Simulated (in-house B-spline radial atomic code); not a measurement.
## Mt XVIII (Mt17+): [Rn] 5f6

All numbers are computed (Dirac-Hartree-Fock, average of configuration; Fermi nucleus of rms radius 6.01962 fm) with a B-spline radial code for spherical atoms, not measured.

Z_r = [3n² - l(l+1)]/(2<r>); Z_e = n√(-2ε); the last column is Slater's effective charge. Values are occupation-weighted means over j. An effective charge above Z reflects the relativistic contraction of the inner shells.

| shell | electrons | ε (eV) | <r> (bohr) | Z_r | Z_e | Slater |
| --- | --- | --- | --- | --- | --- | --- |
| 1s | 2 | -179190 | 0.01034 | 145.04 | 114.76 | 108.70 |
| 2s | 2 | -36459 | 0.04244 | 141.37 | 103.53 | 104.85 |
| 2p | 6 | -29208 | 0.0418 | 119.61 | 92.67 | 104.85 |
| 3s | 2 | -10082 | 0.112 | 120.53 | 81.66 | 97.75 |
| 3p | 6 | -8085.7 | 0.1191 | 104.96 | 73.13 | 97.75 |
| 3d | 10 | -6339.5 | 0.1121 | 93.70 | 64.76 | 87.85 |
| 4s | 2 | -3160.1 | 0.2404 | 99.84 | 60.96 | 81.25 |
| 4p | 6 | -2493.6 | 0.2635 | 87.27 | 54.15 | 81.25 |
| 4d | 10 | -1845.4 | 0.2758 | 76.16 | 46.58 | 69.85 |
| 4f | 14 | -1300 | 0.2632 | 68.40 | 39.10 | 58.45 |
| 5s | 2 | -1088 | 0.4766 | 78.68 | 44.71 | 51.35 |
| 5p | 6 | -857.07 | 0.5351 | 68.21 | 39.68 | 51.35 |
| 5d | 10 | -615.49 | 0.6031 | 57.21 | 33.63 | 37.85 |
| 6s | 2 | -450.61 | 0.9058 | 59.61 | 34.53 | 26.15 |
| 5f | 6 | -412.44 | 0.6816 | 46.22 | 27.53 | 29.25 |
| 6p | 6 | -366.74 | 1.028 | 51.56 | 31.15 | 26.15 |

The least bound orbital is 6p3/2 at -348.2 eV, and it is also the most diffuse (<r> = 1.071 bohr). The part-filled 5f shell lies below the filled 6p shell in orbital energy.

Spin-orbit splittings of the orbital energies (j = l + 1/2 above j = l - 1/2 when positive): 2p 9301 eV, 3p 2251 eV, 3d 395.6 eV, 4p 642.2 eV, 4d 107.4 eV, 4f 30.89 eV, 5p 184.4 eV, 5d 28.27 eV, 5f 6.267 eV, 6p 55.5 eV.

For the 1s electron the small component carries 19.2 % of the norm, the zero-frequency Breit interaction raises the level by 948 eV, self-energy by 733.9 eV, and vacuum polarisation lowers it by 244 eV.

The density falls to 0.001 bohr⁻³ at 2.156 bohr; Σ<r²> = 21.491 bohr² gives, by the non-relativistic formula and without the paramagnetism of open shells, a Langevin diamagnetic susceptibility of -17.02×10⁻⁶ cm³/mol.

Run time: a run of the calculation behind this took 1.5 s (wall time) on one thread (processor not recorded).
